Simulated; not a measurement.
Relaxation of NiCp(allyl) (C8H10Ni) with RKS PBE0-D4/def2-SVP.

```sh
$ dft run in.yaml --threads 4 --pin off --events-out ev --progress --plain --max-ram 8704MiB
```

```yaml
crystal:
  periodic: [false, false, false]
  atoms:
    - {symbol: Ni, position_ang: [-0.035670, -0.009430, -0.217750]}
    - {symbol: C, position_ang: [-0.667540, 0.992480, 1.481910]}
    - {symbol: C, position_ang: [0.775630, 0.939180, 1.582570]}
    - {symbol: C, position_ang: [1.152650, -0.395440, 1.587240]}
    - {symbol: C, position_ang: [-0.047510, -1.192820, 1.475150]}
    - {symbol: C, position_ang: [-1.166850, -0.327180, 1.535920]}
    - {symbol: H, position_ang: [-1.252340, 1.891820, 1.613770]}
    - {symbol: H, position_ang: [1.415830, 1.792650, 1.738440]}
    - {symbol: H, position_ang: [2.145170, -0.787470, 1.740460]}
    - {symbol: H, position_ang: [-0.078420, -2.265630, 1.604910]}
    - {symbol: H, position_ang: [-2.197900, -0.620160, 1.649740]}
    - {symbol: C, position_ang: [0.121000, -1.210450, -1.794690]}
    - {symbol: C, position_ang: [0.488150, 0.116300, -2.096240]}
    - {symbol: C, position_ang: [-0.442140, 1.131400, -1.795310]}
    - {symbol: H, position_ang: [-0.917310, -1.517620, -1.942450]}
    - {symbol: H, position_ang: [0.849200, -2.002800, -1.931980]}
    - {symbol: H, position_ang: [1.516040, 0.362910, -2.354170]}
    - {symbol: H, position_ang: [-1.506400, 0.934390, -1.945750]}
    - {symbol: H, position_ang: [-0.151600, 2.167900, -1.931760]}
basis:
  gaussian: {orbitals: def2-SVP}
hamiltonian: {xc: pbe0, dispersion: d4}
scf: {lower_state_search: "off"}
output: {orbitals: {seedname: orbitals}}
relax: {f_tol: 0.02, max_steps: 100}
```

It took 52 s on 4 threads of Arm Neoverse N1 on a shared host, peak host memory 0.74 GiB.

Positions (Å) and forces (eV/Å) at steps 1, 2, 3, 4, 5 of 5:

```xyz
19
step=1 energy=-49474.7715 eV
Ni   -0.036   -0.009   -0.218    0.328    0.094   -0.063
C    -0.668    0.992    1.482    0.449   -0.074    0.431
C     0.776    0.939    1.583   -0.546    0.039    0.138
C     1.153   -0.395    1.587   -0.419   -0.317    0.107
C    -0.048   -1.193    1.475    0.290    0.298    0.468
C    -1.167   -0.327    1.536    0.141    0.002    0.026
H    -1.252    1.892    1.614   -0.212    0.302   -0.314
H     1.416    1.793    1.738    0.294    0.343   -0.221
H     2.145   -0.787    1.740    0.431   -0.138   -0.208
H    -0.078   -2.266    1.605   -0.021   -0.361   -0.318
H    -2.198   -0.620    1.650   -0.418   -0.116   -0.209
C     0.121   -1.210   -1.795   -0.320    0.224   -0.110
C     0.488    0.116   -2.096   -0.236   -0.055   -0.027
C    -0.442    1.131   -1.795   -0.171   -0.337   -0.117
H    -0.917   -1.518   -1.942   -0.127   -0.086   -0.042
H     0.849   -2.003   -1.932    0.265   -0.236    0.225
H     1.516    0.363   -2.354    0.303    0.075    0.051
H    -1.506    0.934   -1.946   -0.154    0.017   -0.039
H    -0.152    2.168   -1.932    0.122    0.325    0.224
19
step=2 energy=-49474.9334 eV
Ni   -0.034   -0.009   -0.192    0.201    0.062   -0.157
C    -0.666    0.994    1.507    0.083    0.275    0.081
C     0.777    0.942    1.595   -0.130    0.378   -0.064
C     1.156   -0.399    1.598    0.076   -0.381   -0.058
C    -0.046   -1.194    1.501    0.178   -0.190    0.102
C    -1.173   -0.329    1.545   -0.143   -0.068    0.023
H    -1.261    1.912    1.516    0.090   -0.161   -0.059
H     1.442    1.812    1.617   -0.129   -0.174   -0.012
H     2.177   -0.793    1.620   -0.189    0.078   -0.009
H    -0.077   -2.288    1.509   -0.007    0.180   -0.062
H    -2.223   -0.626    1.549    0.121    0.035   -0.018
C     0.110   -1.212   -1.765   -0.103   -0.053    0.050
C     0.484    0.116   -2.067    0.072    0.020    0.120
C    -0.454    1.128   -1.766   -0.109    0.001    0.048
H    -0.924   -1.531   -1.934    0.002   -0.051   -0.036
H     0.857   -2.012   -1.809   -0.031    0.071    0.031
H     1.529    0.368   -2.279    0.038    0.011    0.027
H    -1.521    0.942   -1.936   -0.024    0.044   -0.035
H    -0.153    2.181   -1.809    0.002   -0.076    0.030
19
step=3 energy=-49474.9457 eV
Ni   -0.032   -0.008   -0.188    0.090    0.031   -0.138
C    -0.662    0.997    1.510    0.061    0.052    0.016
C     0.777    0.944    1.590   -0.080    0.100   -0.073
C     1.157   -0.403    1.594   -0.014   -0.128   -0.073
C    -0.043   -1.195    1.505    0.066   -0.014    0.034
C    -1.169   -0.328    1.550   -0.057   -0.025   -0.013
H    -1.255    1.912    1.491    0.013   -0.045    0.011
H     1.441    1.809    1.597   -0.016   -0.039    0.018
H     2.174   -0.794    1.604   -0.032    0.024    0.016
H    -0.075   -2.285    1.485   -0.011    0.046    0.011
H    -2.217   -0.624    1.541    0.026    0.008    0.004
C     0.104   -1.212   -1.758   -0.068   -0.006    0.049
C     0.485    0.117   -2.054    0.066    0.017    0.108
C    -0.462    1.125   -1.759   -0.061   -0.026    0.049
H    -0.927   -1.537   -1.949    0.023   -0.018   -0.010
H     0.853   -2.009   -1.782   -0.004    0.023   -0.001
H     1.534    0.371   -2.245   -0.016   -0.003    0.002
H    -1.526    0.943   -1.950    0.010    0.025   -0.009
H    -0.159    2.176   -1.783    0.006   -0.021   -0.001
19
step=4 energy=-49474.9487 eV
Ni   -0.031   -0.007   -0.191    0.010    0.004    0.004
C    -0.660    0.998    1.508    0.016   -0.015   -0.019
C     0.777    0.944    1.576   -0.024    0.000   -0.007
C     1.156   -0.405    1.580   -0.023   -0.013    0.000
C    -0.043   -1.196    1.506    0.001    0.021   -0.021
C    -1.169   -0.327    1.547    0.004   -0.001    0.035
H    -1.254    1.910    1.492   -0.012    0.008    0.001
H     1.441    1.807    1.587    0.014    0.007    0.002
H     2.172   -0.795    1.593    0.014    0.001    0.003
H    -0.077   -2.284    1.489   -0.006   -0.013    0.001
H    -2.216   -0.622    1.541   -0.004   -0.001    0.009
C     0.102   -1.212   -1.752   -0.029    0.010    0.003
C     0.487    0.118   -2.043    0.044    0.010   -0.001
C    -0.465    1.124   -1.753   -0.024   -0.023    0.006
H    -0.924   -1.541   -1.956    0.013   -0.004   -0.003
H     0.854   -2.006   -1.770    0.005    0.000    0.000
H     1.537    0.373   -2.227   -0.013   -0.003   -0.011
H    -1.528    0.946   -1.957    0.009    0.009   -0.003
H    -0.160    2.174   -1.771    0.003    0.003    0.001
19
step=5 energy=-49474.9489 eV
Ni   -0.031   -0.007   -0.191   -0.013   -0.006    0.009
C    -0.661    0.998    1.507   -0.004   -0.006    0.013
C     0.776    0.944    1.573    0.010   -0.008   -0.001
C     1.155   -0.406    1.578    0.005    0.012   -0.008
C    -0.044   -1.196    1.505   -0.007    0.003    0.016
C    -1.169   -0.327    1.552   -0.004    0.001   -0.017
H    -1.256    1.910    1.491   -0.004    0.001    0.002
H     1.441    1.806    1.585    0.005    0.000   -0.002
H     2.171   -0.796    1.592    0.004    0.002   -0.003
H    -0.080   -2.285    1.489   -0.002   -0.003    0.003
H    -2.217   -0.622    1.552   -0.002    0.000   -0.003
C     0.103   -1.211   -1.752   -0.002    0.005   -0.003
C     0.488    0.119   -2.042    0.014    0.003   -0.007
C    -0.465    1.124   -1.752   -0.002   -0.006    0.000
H    -0.922   -1.542   -1.960    0.001   -0.001    0.003
H     0.857   -2.004   -1.769    0.002   -0.001   -0.001
H     1.538    0.374   -2.229   -0.001    0.000   -0.001
H    -1.527    0.947   -1.960    0.000    0.001    0.003
H    -0.160    2.174   -1.769    0.001    0.002   -0.001
```
